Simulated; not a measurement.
H2Ga, charge +1, singlet, at a GFN2-xTB geometry (such geometries of metal compounds can be far from the true shape).

The input:
Input:
```yaml
crystal:
  periodic: [false, false, false]
  atoms:
    - {symbol: Ga, position_ang: [0.00000000, 0.00000000, 0.00000000]}
    - {symbol: H, position_ang: [-0.00000000, -0.00000000, -1.56355402]}
    - {symbol: H, position_ang: [0.00000000, 0.00000000, 1.56355402]}
basis:
  gaussian:
    orbitals: def2-SVP
hamiltonian:
  xc: b3lyp
total_charge: 1
```

Q: What is the computed number of basis functions (unnamed code with B3LYP/def2-SVP)?

A: 42

Q: What total energy does B3LYP/def2-SVP give?

A: -1925.5322 Eh
